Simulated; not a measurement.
Coupled-cluster diagnostics for Nb2P2.

Geometry of the singlet (PBE0-D4/def2-SVP):

Cartesian coordinates in Å:
```
Nb -1.3025 -0.5209 -0.2983
Nb 0.2152 0.9379 -1.0634
P 0.0636 0.6262 1.3199
P 1.0238 -1.0432 0.0418
```

In the def2 sets Nb takes a core potential; there is no spin–orbit coupling. Correlated methods freeze 10 core orbitals; core or outer-core shells of Nb are correlated, in sets that lack core-valence functions. No other spin state of charge 0 was run. Another isomer (singlet) lies 0.46 eV lower at PBE0-D4/def2-TZVP; other spin states weren't run for this one.

(1) Estimate the CCSD(T) correlation energy, the shares of MP2 and (T), T1 and the reference's ⟨S²⟩ for: charge 0, singlet, own geometry in def2-TZVPP; and the rough time on 4 threads of Arm Neoverse V1 on a shared host.

Results:

(1) 
| state | basis | correlation (eV) | MP2 share (%) | (T) share (%) | T1 | ⟨S²⟩ (pure) | wall time | remarks |
| --- | --- | --- | --- | --- | --- | --- | --- | --- |
| charge 0, singlet, own geometry | def2-TZVPP | -35.532 | 103.8 | 7.9 | 0.040 | 0.00 (0.00) | 1.7 min | restricted SCF unstable |
Customary marks for T1 are 0.02 (closed shells), 0.045 (open shells) and about 0.05 (3d metals). T1 exceeds 0.02 in 1 of 1 rows and 0.045 in 0; the higher it lies, the less the single-reference result can be trusted.
